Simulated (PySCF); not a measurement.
Electron correlation in Es(82+) (einsteinium, charge +82)

[Ne] 3s2 3p5, 2P determinant. All numbers are calculated (PySCF 2.14, scalar relativity by spin-free X2C-1e, in an uncontracted even-tempered set (16 s from 30 bohr⁻², ratio 2.5; 13 p from 39 bohr⁻², ratio 2.5; 4 d from 150 bohr⁻², ratio 2.7; 4 f from 230 bohr⁻², ratio 2.7)). Frozen: 1s2; 15 electrons correlated; the 18 highest virtual orbitals of each spin left out.

```csv
level,correlation energy (mhartree)
CCSD,-737.76
(T),-0.36
CCSD(T),-738.12
```

Diagnostics: T1 = 0.00012, D1 = 0.0005, largest double amplitude 0.009.

Spin-orbit coupling, absent here, splits the open shell strongly.

Cost of the coupled-cluster step: roughly 40 core-seconds, for 15 correlated electrons.

Iterations:

```
CC2 = 0
CCSD nocc = (np.int64(8), np.int64(7)), nmo = (84, 84)
frozen orbitals [[0, 85, 86, 87, 88, 89, 90, 91, 92, 93, 94, 95, 96, 97, 98, 99, 100, 101, 102], [0, 85, 86, 87, 88, 89, 90, 91, 92, 93, 94, 95, 96, 97, 98, 99, 100, 101, 102]]
max_cycle = 100
direct = 0
conv_tol = 1e-08
conv_tol_normt = 1e-06
diis_space = 8
diis_start_cycle = 0
Init t2, MP2 energy = -0.730348904120155
Init E_corr(UCCSD) = -0.730348904120155
cycle = 1  E_corr(UCCSD) = -0.737042579769409  dE = -0.00669367565  norm(t1,t2) = 0.00206631
cycle = 2  E_corr(UCCSD) = -0.737703075924665  dE = -0.000660496155  norm(t1,t2) = 0.00019391
cycle = 3  E_corr(UCCSD) = -0.737762591518457  dE = -5.95155938e-05  norm(t1,t2) = 1.99567e-05
cycle = 4  E_corr(UCCSD) = -0.737762269407998  dE = 3.22110459e-07  norm(t1,t2) = 4.66747e-07
cycle = 5  E_corr(UCCSD) = -0.737762266657443  dE = 2.75055456e-09  norm(t1,t2) = 7.22298e-09
UCCSD converged
E(UCCSD) = -24916.02430514588  E_corr = -0.7377622666574434
UCCSD(T) correction = -0.000362059586588453
```

At this charge the one-electron X2C treatment keeps the bare 1/r₁₂, with no two-electron picture change or Breit term. The effect here is smaller than on the frozen 1s shell; and a scalar Hamiltonian misses the large spin-orbit splitting of the p shells, which matters for ns² → np² pairs.
